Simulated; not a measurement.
Rh XXXII, 14 electrons, occupied as [He] 2s2 2p5.5 3s2 3p2 3d0.5 (fractional occupations, a model configuration).

All-electron calculation, Dirac Kohn-Sham, PBEsol, spin-unpolarised, spherical densities, point nucleus; open shells fill j = l - 1/2 first. Program: a radial shooting solver on a logarithmic mesh with Libxc functionals.

Energy parts (eV):
total: -108773.954
kinetic: 114297.612
electron-nucleus: -237035.254
Hartree: 16184.001
exchange-correlation: -2220.313

Orbitals (lengths in bohr, moments of r in powers of bohr; <r^-3> diverges for s and p1/2):
\begin{tabular}{lrrrrrr}
orbital & occ. & eigenvalue (eV) & <r^-3> & <r^2> & <1/r> & <r^4> \\ \hline
1s1/2 & 2 & -24746.47 & - & 0.001437 & 47.05 & 5.355e-06 \\
2s1/2 & 2 & -4961.727 & - & 0.02282 & 10.98 & 0.0008852 \\
2p1/2 & 2 & -4741.032 & - & 0.01701 & 10.93 & 0.0005706 \\
2p3/2 & 3.5 & -4590.947 & 3132 & 0.01824 & 10.34 & 0.0006454 \\
3s1/2 & 2 & -1906.387 & - & 0.1329 & 4.384 & 0.02581 \\
3p1/2 & 2 & -1827.558 & - & 0.1229 & 4.325 & 0.02294 \\
3p3/2 & 0 & -1791.248 & 771.2 & 0.1281 & 4.174 & 0.02482 \\
3d3/2 & 0.5 & -1675.792 & 129.1 & 0.09826 & 4.055 & 0.01603 \\
3d5/2 & 0 & -1667.248 & 122.4 & 0.09963 & 4.015 & 0.01642 \\
4s1/2 & 0 & -994.0694 & - & 0.4658 & 2.312 & 0.2971 \\
4p1/2 & 0 & -961.0482 & - & 0.4565 & 2.283 & 0.2899 \\
4p3/2 & 0 & -947.2356 & 295.1 & 0.4701 & 2.225 & 0.3071 \\
\end{tabular}

The highest occupied level is 3d3/2 at -1675.8 eV. The configuration is held as typed, so some empty levels lie below it. Summed over all electrons, <r^2> = 0.7073 bohr^2, which gives a Langevin (diamagnetic) susceptibility term of -0.56 x 10^-6 cm^3/mol. The density falls to 0.001 e/bohr^3 at r = 0.91 bohr.

Cost: the run behind this took 0.08 s of wall time on one thread (processor not recorded).
